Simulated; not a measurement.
Values are calculated unless marked as measured or tabulated.
All-electron atom: Cl+ in [Ne] 3s2 3p4. Code: a radial shooting solver on a logarithmic mesh with Libxc functionals. Model: Dirac Kohn-Sham, LDA (Slater exchange, Perdew-Wang correlation), spin-unpolarised, spherical densities, point nucleus; open shells fill j = l - 1/2 first.

Normalised radial functions P(r) = r R(r) (large component), r in bohr:

```
   r/bohr * 1s1/2, o 2p3/2, + 3s1/2 (the largest magnitude, 2.97, reaches the edge; | marks zero, & curves that meet)
  0.00424                             &    *
  0.00539                             o+    *
 0.006853                             o+      *
 0.008781                             o+       *
  0.01116                             o+          *
  0.01419                             o+            *
  0.01804                             o +              *
  0.02293                             |o+                *
  0.02916                             |o+                   *
  0.03706                             |o+                      *
  0.04712                             | &                       *
  0.06038                             | +o                       *
  0.07676                             | + o                     *
  0.09758                             |+    o                 *
    0.124                             +       o          *
   0.1577                            +|         o   *
   0.2005                          +  |        *  o
   0.2548                         +   |    *       o
    0.324                         +   | *           o
   0.4151                          +  |*           o
   0.5278                            +*         o
   0.6709                             *  +   o
   0.8529                             *   o +
    1.084                             * o     +
    1.378                             *o      +
    1.752                             &      +
    2.228                             &   +
    2.854                             & +
    3.629                             &+
    4.613                             &
    5.864                             &
```

1s1/2: eigenvalue -2754.7 eV, 0 radial nodes, <r> = 0.0912 bohr, 90 % of the charge inside 0.163 bohr. 2p3/2: eigenvalue -203.82 eV, 0 radial nodes, <r> = 0.408 bohr, 90 % of the charge inside 0.679 bohr. 3s1/2: eigenvalue -32.045 eV, 2 radial nodes at r = 0.121, 0.555 bohr, <r> = 1.49 bohr, 90 % of the charge inside 2.25 bohr.

Timing: the calculation behind this took 0.07 s of wall time on one thread (processor not recorded).
